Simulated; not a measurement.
Ionisation of neutral rutherfordium, [Rn] 5f14 6d2 7s2, to [Rn] 5f14 6d1 7s2 as the strength of local exchange is varied. All-electron calculation, Dirac Kohn-Sham, Slater X-alpha exchange (alpha = 2/3 is LDA exchange), no correlation, spin-unpolarised, spherical densities, point nucleus; open shells are shared between the two j in proportion to 2j + 1. Program: a radial shooting solver on a logarithmic mesh with Libxc functionals.

alpha  E(Rf) (hartree)  exchange (hartree)  IE (eV)  -e of the level emptied (eV)  <r> of it (bohr)
0.667      -38749.0145           -576.6768    4.790                 1.113 (6d5/2)             3.108
0.733      -38806.1218           -634.7357    5.347                 1.503 (6d5/2)             2.967
0.734      -38806.9878           -635.6168    5.356                 1.509 (6d5/2)             2.965
0.837      -38896.2911           -726.5841    6.287                 2.199 (6d5/2)             2.790
0.876      -38930.1619           -761.1411    6.658                 2.484 (6d5/2)             2.733
0.942      -38987.5528           -819.7636    7.308                 2.993 (6d5/2)             2.647
0.967      -39009.3152           -842.0155    7.561                 3.195 (6d5/2)             2.617
x          -39011.9275           -844.6874    7.592                 3.219 (6d5/2)             2.613

Which alpha was used in the last row?

Answer. alpha = 0.97. NIST Atomic Spectra Database: 6.02 +/- 0.04 eV (theoretical). The Delta-SCF value meets it near alpha = 0.81. Spin polarisation and multiplet splitting are left out, so open shells lie too high by an amount that depends on their filling. Sharing an open shell by 2j + 1 raises it above the true ground level by a part of the spin-orbit splitting, which enters the differences from NIST.

Beside tabulated values, note that spin-unpolarised runs miss the spin-polarisation part of the exchange energy of open shells.

Run times: 16 timed runs behind this took 0.18 to 0.21 s of wall time each (median 0.19 s), on one thread (processor not recorded).
